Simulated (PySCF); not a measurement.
H2N, charge -1, singlet, at a GFN2-xTB geometry (a state made from the parent by changing its charge) (in this run its highest filled SCF level lies above zero, so its values depend strongly on the basis, on diffuse functions most of all), with bond 2-1 at 1.4 times its length; CASSCF(2,2)/STO-3G run with PySCF.

Input for PySCF:
```python
from pyscf import gto, scf, mcscf
import numpy

mol = gto.M(
    atom='''
N     0.00623569    0.14507572    0.03280017
H    -1.16769052   -0.71723364   -0.18665964
H     0.78863321   -0.54467052   -0.10564435
''',
    basis='sto-3g',
    charge=-1,
    verbose=4,
)

mf = scf.RHF(mol)
mf.kernel()
mc = mcscf.CASSCF(mf, 2, 2)
mc.kernel()
occ = numpy.linalg.eigvalsh(mc.fcisolver.make_rdm1(mc.ci, mc.ncas, mc.nelecas))[::-1]
ss = mc.fcisolver.spin_square(mc.ci, mc.ncas, mc.nelecas)[0]
print('natural occupations', occ.round(4), ' <S^2>', round(ss, 4))
```

It wrote (shortened):

```
PySCF version 2.14.0

[INPUT] verbose = 4
[INPUT] num. atoms = 3
[INPUT] num. electrons = 10
[INPUT] charge = -1
[INPUT] spin (= nelec alpha-beta = 2S) = 0
[INPUT] symmetry False subgroup None
[INPUT] Mole.unit = angstrom
[INPUT] Symbol           X                Y                Z      unit          X                Y                Z       unit  Magmom
[INPUT]  1 N      0.006235690000   0.145075720000   0.032800170000 AA    0.011783746298   0.274153378124   0.061983338139 Bohr   0.0
[INPUT]  2 H     -1.167690520000  -0.717233640000  -0.186659640000 AA   -2.206615281051  -1.355375146925  -0.352735598110 Bohr   0.0
[INPUT]  3 H      0.788633210000  -0.544670520000  -0.105644350000 AA    1.490300779637  -1.029278110924  -0.199638888108 Bohr   0.0

nuclear repulsion = 6.30448466863387
number of shells = 5
number of NR pGTOs = 21
number of NR cGTOs = 7
basis = sto-3g
ecp = {}

******** <class 'pyscf.scf.hf.RHF'> ********
method = RHF
initial guess = minao
damping factor = 0
level_shift factor = 0
DIIS = <class 'pyscf.scf.diis.CDIIS'>
diis_start_cycle = 1
diis_space = 8
diis_damp = 0
SCF conv_tol = 1e-09
SCF conv_tol_grad = None
SCF max_cycles = 50
direct_scf = True
direct_scf_tol = 1e-13
Set gradient conv threshold to 3.16228e-05
Initial guess from minao.
init E= -54.2017084776094
  HOMO = -0.128064877625152  LUMO = 0.196826465711889  gap/eV = 8.84074
cycle= 1 E= -54.3686227075325  delta_E= -0.167  |g|= 0.585  |ddm|= 1.96
  HOMO = 0.371268013589789  LUMO = 0.87983563123446  gap/eV = 13.83883
cycle= 2 E= -54.517935293623  delta_E= -0.149  |g|= 0.102  |ddm|= 1.07
  HOMO = 0.140726617429801  LUMO = 0.808189368220033  gap/eV = 18.16259
cycle= 3 E= -54.5224202226027  delta_E= -0.00448  |g|= 0.00609  |ddm|= 0.156
  HOMO = 0.139126705326854  LUMO = 0.813316803041377  gap/eV = 18.34565
cycle= 4 E= -54.5224375701929  delta_E= -1.73e-05  |g|= 0.00112  |ddm|= 0.0113
  HOMO = 0.139321084034037  LUMO = 0.812335453455024  gap/eV = 18.31365
cycle= 5 E= -54.5224384868521  delta_E= -9.17e-07  |g|= 0.000316  |ddm|= 0.00242
  HOMO = 0.139361211098546  LUMO = 0.81245170739693  gap/eV = 18.31573
cycle= 6 E= -54.5224386077861  delta_E= -1.21e-07  |g|= 2.29e-05  |ddm|= 0.00138
  HOMO = 0.139365625059456  LUMO = 0.812430050147613  gap/eV = 18.31502
cycle= 7 E= -54.5224386082294  delta_E= -4.43e-10  |g|= 2.74e-06  |ddm|= 8.14e-05
  HOMO = 0.139365202832465  LUMO = 0.812432534442568  gap/eV = 18.31509
Extra cycle  E= -54.5224386082343  delta_E= -4.87e-12  |g|= 7.3e-07  |ddm|= 5.8e-06
converged SCF energy = -54.5224386082343

******** <class 'pyscf.mcscf.mc1step.CASSCF'> ********
CAS (1e+1e, 2o), ncore = 4, nvir = 1
max_cycle_macro = 50
max_cycle_micro = 4
conv_tol = 1e-07
conv_tol_grad = None
orbital rotation max_stepsize = 0.02
orbital rotation threshold for CI restart = 0.01
augmented hessian ah_max_cycle = 30
augmented hessian ah_conv_tol = 1e-12
augmented hessian ah_linear dependence = 1e-14
augmented hessian ah_level shift = 1e-08
augmented hessian ah_start_tol = 2.5
augmented hessian ah_start_cycle = 3
augmented hessian ah_grad_trust_region = 3
kf_trust_region = 3
kf_interval = 4
ci_response_space = 4
ci_grad_trust_region = 3
with_dep4 0
natorb = False
canonicalization = True
sorting_mo_energy = False
ao2mo_level = 2
internal_rotation = False
******** <class 'pyscf.fci.direct_spin1.FCISolver'> ********
max. cycles = 50
conv_tol = 1e-08
davidson only = False
linear dependence = 1e-12
level shift = 0.001
max iter space = 12
nroots = 1
pspace_size = 400
spin = None
CASCI E = -54.5248090081335  S^2 = 0.0000000
Set conv_tol_grad to 0.000316228
macro iter   1 ( 16 JK    3 micro), CASSCF E = -54.5249854821821  dE = -1.76474049e-04  S^2 = 0.0000000
               |grad[o]|=0.00469  |grad[c]|=0.000964  |ddm|=0.000298  |maxRot[o]|=0.288
macro iter   2 (  4 JK    1 micro), CASSCF E = -54.5249888120863  dE = -3.32990422e-06  S^2 = 0.0000000
               |grad[o]|=0.000429  |grad[c]|=0.000308  |ddm|=0.000222  |maxRot[o]|=0.0324
macro iter   3 (  3 JK    1 micro), CASSCF E = -54.5249888291282  dE = -1.70418488e-08  S^2 = 0.0000000
               |grad[o]|=4.56e-05  |grad[c]|=2.3e-05  |ddm|=1.67e-05  |maxRot[o]|=0.0023
1-step CASSCF converged in   3 macro ( 23 JK   5 micro) steps
CASSCF canonicalization
Density matrix diagonal elements [1.99046088 0.00953912]
CASSCF energy = -54.5249888291282
CASCI E = -54.5249888291282  E(CI) = -0.488011682300161  S^2 = 0.0000000
natural occupations [1.9905 0.0095]  <S^2> 0.0
```
